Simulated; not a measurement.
The numbers below are computed, except where a source is named.
Species: Rf3+. Configuration: [Rn] 5f12 7s1 7p2 (not the ground configuration).

Level of theory: scalar-relativistic Kohn-Sham, BLYP, spin-polarised, spherical densities, point nucleus; open shells are filled with parallel spins first (spin-orbit coupling, left out, can overturn this in heavy ions) (a radial shooting solver on a logarithmic mesh with Libxc functionals).

Energy parts (eV):
part                       energy
total                 -1048245.31
kinetic                1322803.93
electron-nucleus      -2731755.34
Hartree                 376838.12
exchange-correlation    -16132.02

Orbitals (lengths in bohr, moments of r in powers of bohr; <r^-3> diverges for s and p1/2):
orbital	occ.	eigenvalue (eV)	<r^-3>
1s up	1	-158379.3	-
1s down	1	-158379.3	-
2s up	1	-31164.04	-
2s down	1	-31164.00	-
2p up	3	-24462.23	81840
2p down	3	-24462.18	81840
3s up	1	-8202.429	-
3s down	1	-8202.022	-
3p up	3	-6394.799	20870
3p down	3	-6394.357	20870
3d up	5	-5140.925	2028
3d down	5	-5140.566	2028
4s up	1	-2272.708	-
4s down	1	-2272.421	-
4p up	3	-1686.792	5847
4p down	3	-1686.550	5847
4d up	5	-1208.957	529.8
4d down	5	-1208.684	529.8
4f up	7	-738.5265	123.3
4f down	7	-738.1182	123.3
5s up	1	-577.7925	-
5s down	1	-576.6376	-
5p up	3	-387.5122	1569
5p down	3	-386.0903	1572
5d up	5	-219.9083	121.9
5d down	5	-218.3341	122.1
5f up	7	-65.5831	17.81
5f down	5	-64.0313	17.78
6s up	1	-123.3728	-
6s down	1	-122.0534	-
6p up	3	-75.3468	283.6
6p down	3	-74.3105	281.4
7s up	1	-34.7098	-
7s down	0	-32.9137	-
7p up	2	-24.0335	53.05

The highest occupied level is 7p up at -24.033 eV. The configuration is held as typed, so some empty levels lie below it. Spin moment in Bohr magnetons: 5. Summed over all electrons, <r^2> = 66.36 bohr^2, which gives a Langevin (diamagnetic) susceptibility term of -52.6 x 10^-6 cm^3/mol. The density falls to 0.001 e/bohr^3 at r = 4.54 bohr.

The calculation behind this took 0.44 s of wall time on one thread (processor not recorded).
